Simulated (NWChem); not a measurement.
|  | SMILES | formula | geometry optimised at |
|---|---|---|---|
| A | [NH2][Ti]([F])([F])[F] | TiNH2F3 | PBE0/def2-SVP |
| B | [NH2][Hf]([F])([F])[F] | HfNH2F3 | PBE0/def2-SVP |
| C | N[Si](F)(F)F | SiNH2F3 | PBE0/def2-SVP |
| D | [Ge]([F])([F])([NH2])[F] | GeNH2F3 | PBE0/def2-SVP |

Rank by lowest singlet excitation energy, lowest first, as NWChem gives it at CAM-B3LYP/def2-SVPD, TDA; def2 core potentials past Kr. Flexible species stand in one conformer each, which need not be the lowest.

A (4.25 eV), B (5.96 eV), D (6.79 eV), C (7.33 eV)
